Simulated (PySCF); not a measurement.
A mixed set of molecules.

All values: CAM-B3LYP/def2-SVPD (PySCF) at GFN2-xTB geometries, gas phase, one conformer each. Core orbitals are frozen in the response; Δα² is half the sum of the squared differences of the principal polarisabilities.

Question: Rank by dipole moment, highest first.
A. `[CH3:1][NH:2][SiH:3]([CH3:4])[NH:5][CH3:6]` with C1–N2–Si3–C4 -55°, N2–Si3–N5–C6 177°
B. `[N:1]#[C:2][SiH2:3][CH2:4][CH2:5][NH:6][SiH3:7]` with C2–Si3–C4–C5 46°, Si3–C4–C5–N6 56°, C4–C5–N6–Si7 73°
C. `[CH3:1][C@@H:2]1[SiH2:3][CH2:4][Si@H:5]1[CH2:6][Cl:7]` with C4–Si5–C6–Cl7 -74°
D. `[SiH3:1][SiH2:2][S:3][SiH2:4][Cl:5]` with Si1–Si2–S3–Si4 56°, Si2–S3–Si4–Cl5 35°
E. `[CH3:1][CH:2]([CH3:3])[NH:4][SiH2:5][NH2:6]` with C1–C2–N4–Si5 83°, C2–N4–Si5–N6 -169°, N4–Si5–N6–H -167° and 61°

Answer: B (3.56 D), C (1.93 D), E (1.25 D), D (1.02 D), A (0.59 D).

Question: Rank by polarisability anisotropy Δα, highest first.
A. `[N:1]#[C:2][SiH2:3][CH2:4][CH2:5][NH:6][SiH3:7]` with C2–Si3–C4–C5 46°, Si3–C4–C5–N6 56°, C4–C5–N6–Si7 73°
B. `[CH3:1][CH:2]([CH3:3])[NH:4][SiH2:5][NH2:6]` with C1–C2–N4–Si5 83°, C2–N4–Si5–N6 -169°, N4–Si5–N6–H -167° and 61°
C. `[SiH3:1][SiH2:2][S:3][SiH2:4][Cl:5]` with Si1–Si2–S3–Si4 56°, Si2–S3–Si4–Cl5 35°
D. `[CH3:1][C@@H:2]1[SiH2:3][CH2:4][Si@H:5]1[CH2:6][Cl:7]` with C4–Si5–C6–Cl7 -74°

Answer: D (5.44 Å³), C (3.48 Å³), A (2.74 Å³), B (2.30 Å³).

All values together:

| SMILES | formula | μ (D) | HOMO (eV) | LUMO (eV) | α (Å³) | Δα (Å³) | electrons | α per electron (Å³) |
| --- | --- | --- | --- | --- | --- | --- | --- | --- |
| CC(C)N[SiH2]N | C3H12N2Si | 1.25 | -7.90 | 1.15 | 11.65 | 2.30 | 58 | 0.201 |
| C[C@@H]1[SiH2]C[Si@H]1CCl | C4H11ClSi2 | 1.93 | -8.72 | 0.67 | 16.58 | 5.44 | 80 | 0.207 |
| CN[SiH](C)NC | C3H12N2Si | 0.59 | -7.89 | 1.33 | 11.73 | 2.74 | 58 | 0.202 |
| [SiH3][SiH2]S[SiH2]Cl | ClH7SSi3 | 1.02 | -8.61 | 0.22 | 17.04 | 3.48 | 82 | 0.208 |
| N#C[SiH2]CCN[SiH3] | C3H10N2Si2 | 3.56 | -8.50 | 0.45 | 14.38 | 2.74 | 70 | 0.205 |

Conformers: `[CH3:1][CH:2]([CH3:3])[NH:4][SiH2:5][NH2:6]` with C1–C2–N4–Si5 83°, C2–N4–Si5–N6 -169°, N4–Si5–N6–H -167° and 61°; `[CH3:1][C@@H:2]1[SiH2:3][CH2:4][Si@H:5]1[CH2:6][Cl:7]` with C4–Si5–C6–Cl7 -74°; `[CH3:1][NH:2][SiH:3]([CH3:4])[NH:5][CH3:6]` with C1–N2–Si3–C4 -55°, N2–Si3–N5–C6 177°; `[SiH3:1][SiH2:2][S:3][SiH2:4][Cl:5]` with Si1–Si2–S3–Si4 56°, Si2–S3–Si4–Cl5 35°; `[N:1]#[C:2][SiH2:3][CH2:4][CH2:5][NH:6][SiH3:7]` with C2–Si3–C4–C5 46°, Si3–C4–C5–N6 56°, C4–C5–N6–Si7 73°.

Cost: 5 timed runs behind this (TDDFT CAM-B3LYP/def2-SVPD; inputs of 12 to 18 atoms) needed 53 s to 2.1 min of wall time each (median 83 s), on one thread of Arm Neoverse N1 or Arm Neoverse V2. The hosts were shared with other jobs.
